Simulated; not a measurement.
**A barrier at the coupled-cluster level**

Start structure (CH₁₀Cl₂O₂Si₂, closed shell), relaxed at PBE0-D4/def2-TZVP:

| atom | x (Å) | y (Å) | z (Å) |
| --- | --- | --- | --- |
| Si1 | -0.1520 | 1.4751 | -0.2676 |
| Si2 | 1.8790 | 0.3050 | -0.2946 |
| Cl3 | -1.4293 | 0.6464 | -1.6990 |
| Cl4 | 0.2419 | 3.3894 | -0.9456 |
| C5 | -1.0889 | 1.6276 | 1.3194 |
| H6 | -0.3989 | -2.0083 | 0.2710 |
| O7 | -0.1572 | -1.4085 | 1.0012 |
| H8 | -0.2302 | -2.9069 | -1.9551 |
| O9 | -0.9269 | -2.6325 | -1.3535 |
| H10 | 2.3653 | 0.0459 | 1.0844 |
| H11 | 1.7720 | -0.9591 | -1.0652 |
| H12 | 2.8809 | 1.1693 | -0.9798 |
| H13 | -1.3704 | 0.6334 | 1.6676 |
| H14 | -0.4589 | 2.1074 | 2.0727 |
| H15 | -1.9801 | 2.2401 | 1.1682 |
| H16 | 0.2807 | -1.9479 | 1.6620 |
| H17 | -1.2268 | -1.7765 | -1.6861 |

The step: CH₆Cl₂Si₂ ([CH3][Si]([SiH3])([Cl])[Cl]) + H₂O + H₂O → CH₄Cl₂OSi ([CH3][Si]([OH])([Cl])[Cl]) + SiH₄ + H₂O; bonds formed: Si1–O7, Si2–H8, H6–O9; bonds broken: Si1–Si2, H6–O7, H8–O9. Program: an electronic-structure code. Basis: def2-TZVPP and def2-QZVPP. Cores are frozen in the correlated methods. Extrapolation: Hartree–Fock as exp(−7.88 √X), correlation as X^−2.97. Energies below are by CCSD(T) at an estimated basis limit (MP2 extrapolated from triple and quadruple zeta, plus CCSD(T) − MP2 in triple zeta).

**Question.** What are the electronic barrier and the energy of the step, from the start structure to the end structure? (An estimate is asked for; the value comes from the calculation.)

**Answer.** Computed: Barrier 206.3 kJ/mol; step energy -107.1 kJ/mol (downhill); reverse barrier, their difference, 313.5 kJ/mol. Barrier and step energy count from the start structure, the reverse barrier from the end structure.

The saddle point: One imaginary mode of 1019i cm⁻¹.
```
   pair  start (Å)  saddle (Å)  end (Å)
 Si1–O7       3.15        1.77     1.61
 Si2–H8       4.19        1.87     1.48
  H6–O9       1.82        1.01     0.96
Si1–Si2       2.34        2.55     4.14
  H6–O7       0.98        1.61     3.07
  H8–O9       0.96        1.24     3.34
```

Zero-point energy (harmonic, PBE0-D4): ZPE is 301.7 kJ/mol at the start and 293.6 kJ/mol at the saddle, so the barrier goes from 206.3 to 198.3 kJ/mol.

No T1 diagnostic of these runs exceeds 0.012.

Labels in which every atom is bracketed show which atoms are joined, not bond orders.

For scale, one of the runs: CCSD(T)/def2-TZVPP, 401 basis functions, launched by `dft run in.yaml --threads 4 --pin off --events-out ev --progress --plain --max-ram 66560MiB --backend cuda --devices 0, --max-vram 37GiB`. Time: 25 s of wall clock on 4 CPU threads of an AMD EPYC 7R13 and a share of one NVIDIA H100; the host was shared. Peak host memory: 1 GiB.
